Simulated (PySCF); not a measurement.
Two-photon absorption: `N#Cc1cccc2nn[se]c12`, C7H3N3Se

Cartesian coordinates in Å; atom numbers follow the order of the lines, from 1:
```xyz
14

N     2.8473   -2.3658    0.1393
C     1.9973   -1.5799    0.0736
C     0.9368   -0.6241   -0.0051
C     1.2161    0.7342   -0.1810
C     0.1877    1.6817   -0.2587
C    -1.1385    1.2904   -0.1623
C    -1.4337   -0.0663    0.0135
N    -2.7165   -0.5663    0.1213
N    -2.8633   -1.7806    0.2742
Se   -1.1541   -2.7065    0.3245
C    -0.4076   -1.0365    0.0941
H     2.2583    1.0497   -0.2576
H     0.4390    2.7348   -0.3960
H    -1.9599    2.0064   -0.2191
```

The calculation used TDDFT CAM-B3LYP/aug-cc-pVDZ excited states, vertical, gas phase in PySCF. Geometry: PBE0-D3(BJ)/def2-SVP.

The calculation is non-relativistic, which matters for the atoms heavier than Zn. Singlets 5 and 6 lie within 0.01 eV of each other, so their separate moments and overlaps can depend on how they mix.

Q: How strongly do the lowest singlets absorb one photon, and two photons of half the energy?

A: δ for parallel linear polarisation; σ at the peak of a Lorentzian of half width 0.1 eV, single beam; Ω is circular over linear.
```csv
state,E (eV),f,photon λ (nm),δ (au),σ (GM),Ω,main
S1,3.60,0.001,689,0.15,0.00,1.50,"HOMO−1→LUMO 0.78, HOMO−1→LUMO+1 0.14"
S2,4.07,0.026,610,17.6,0.11,1.48,"HOMO→LUMO 0.77, HOMO−1→LUMO+2 0.12"
S3,4.45,0.000,557,1.44,0.01,1.50,HOMO→LUMO+2 0.86
S4,4.82,0.081,514,107,0.91,0.82,"HOMO→LUMO+1 0.49, HOMO−1→LUMO+2 0.14"
S5,5.23,0.000,474,2,0.02,1.50,"HOMO−1→LUMO+1 0.84, HOMO−1→LUMO 0.14"
S6,5.24,0.019,473,28.9,0.29,0.60,"HOMO−2→LUMO 0.25, HOMO−1→LUMO+2 0.22"
```

Among these, the strongest one-photon state is S4, the strongest two-photon state S4, with a dipole change of 1.9 D (relaxed, norm of the difference vector).

Cost: the PySCF run behind this (14 atoms in its input) took 2.2 min of wall time on one thread of Intel Xeon Platinum 8488C. The host was shared with other jobs.
